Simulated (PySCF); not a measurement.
What went wrong, or what changed?

The sound run of Er(CN)3 (singlet in the valence; each metal's 4f electrons, 11 of them, lie in its core potential, out of spins and levels) uses PySCF 2.14.0, RKS BP86, Er lcecp-1-SVP with ECP57, C def2-SVP, N def2-SVP; non-relativistic Hamiltonian with scalar-relativistic core potentials where named; density fitting; no spin-orbit coupling, grid (50, 194), threshold 1e-8 and 55 cycles at the relaxed geometry. This run differs:

```python
mol = gto.M(atom='''
Er    -0.00000     0.00000     0.00000
C      2.32318    -0.00000    -0.00000
N      3.50431    -0.00000    -0.00000
C     -1.16159     2.01193     0.00000
N     -1.75215     3.03482     0.00000
C     -1.16159    -2.01193    -0.00000
N     -1.75216    -3.03482    -0.00000''',
    basis={'Er': 'lcecp-1-SVP', 'C': 'def2-SVP', 'N': 'def2-SVP'},
    ecp={'Er': 'lcecp-1-SVP'},
    charge=0, spin=0)
mf = dft.RKS(mol, xc='B88,P86')
mf.grids.atom_grid = (50, 194)  # f atoms: unpruned, at least (60, 302)
mf = mf.density_fit()  # fitting sets: Er AutoAux, C def2-universal-JKFIT, N def2-universal-JKFIT
mf.conv_tol = 1e-08; mf.max_cycle = 64
mf.kernel(mf.get_init_guess(key='1e'))
mf.nuc_grad_method().kernel()
```

Q: What was changed, and how did it end?

A: The start was changed to the bare core Hamiltonian. It converged in 16 cycles, 0.000 eV from the sound run, largest force component 0.01 eV/Å. The cycle limit differs too. No harm here: the result survives it.
```
init E= -291.801522338231
cycle= 1 E= -297.080983042324  delta_E= -5.28  |g|= 5.19  |ddm|= 34.9
cycle= 2 E= -294.622622548544  delta_E= 2.46  |g|= 7.29  |ddm|= 30.3
cycle= 3 E= -313.661682415943  delta_E=  -19  |g|= 3.55  |ddm|= 13.1
cycle= 4 E= -302.641144084502  delta_E=   11  |g|= 5.64  |ddm|= 6.17
cycle= 5 E= -316.250623104131  delta_E= -13.6  |g|= 1.02  |ddm|= 5.54
...
cycle= 14 E= -316.643004387813  delta_E= -8.27e-08  |g|= 0.000128  |ddm|= 0.000633
cycle= 15 E= -316.643004387482  delta_E= 3.31e-10  |g|= 0.000138  |ddm|= 0.000162
cycle= 16 E= -316.64300439195  delta_E= -4.47e-09  |g|= 9.94e-06  |ddm|= 9.58e-05
Extra cycle  E= -316.643004391605  delta_E= 3.45e-10  |g|= 3.78e-05  |ddm|= 4.14e-05
converged SCF energy = -316.643004391605
```

Run from Python with OMP_NUM_THREADS=2; the lines above give its settings.
It took 6.1 s on 2 threads of Intel(R) Xeon(R) 6975P-C (Granite Rapids), with other jobs on the host.

A frequency check found unstable modes (1, the lowest at -19 cm⁻¹), so the relaxed geometry is a saddle point, or these are noise. An lcecp potential fixes the number of 4f electrons, so in runs with it no electron can move into or out of that shell.
